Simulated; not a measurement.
Program: an electronic-structure code. Geometries: PBE0-D4/def2-TZVP. ΔE: electronic, gas phase. CBS: MP2 limit from def2 TZ/QZ plus the TZ coupled-cluster correction, frozen cores. This one scheme is used for every species. Functionals use def2-TZVPP. B3LYP here is the variant with VWN-RPA as its local correlation; programs differ in this. For Ge outer-core shells are correlated without core-valence functions, which leaves a few kJ/mol of doubt a bond. Scalar relativity is left out up to krypton. Each species was taken in one conformer, which may not be the lowest.

`CS[SiH2]O` + `[SH][GeH3]` → `O[SiH2][S][GeH3]` + CH₃SH  (ligand exchange at the Si–S bond)

Task: Is it downhill or uphill in electronic energy at CCSD(T)/CBS, and by how much? (Estimate.)

Result: the program gave: Downhill: ΔE = -4.8 kJ/mol.

Task: What do these levels give: PBE-D4, PBE0-D4, ωB97M-V, PBE, B3LYP, MP2/def2-TZVPP, SCS-MP2/def2-TZVPP, HF/def2-QZVPP, MP2/def2-QZVPP, SCS-MP2/def2-QZVPP, HF/CBS(def2), MP2/CBS(def2)? (Best estimate.)

Result: The calculation gave: PBE-D4 -1.9, PBE0-D4 -3.4, ωB97M-V -3.5, PBE -0.7, B3LYP -0.3, MP2/def2-TZVPP -5.2, SCS-MP2/def2-TZVPP -4.6, HF/def2-QZVPP -2.9, MP2/def2-QZVPP -5.5, SCS-MP2/def2-QZVPP -4.8, HF/CBS(def2) -2.9, MP2/CBS(def2) -5.8 kJ/mol.

Largest T1 diagnostic among the species: 0.012.

Wall times of runs on species here (6 to 10 atoms): PBE-D4/def2-TZVPP single point (4 runs), 0.4 to 3.8 s each; PBE0-D4/def2-TZVP vibrational analysis (3 runs), 7.5 s to 3 min each. They ran on 2 to 4 threads of various AMD EPYC, Arm Neoverse and Intel Xeon processors (where recorded). Some hosts were shared, so the times are rough. The program was a development build.
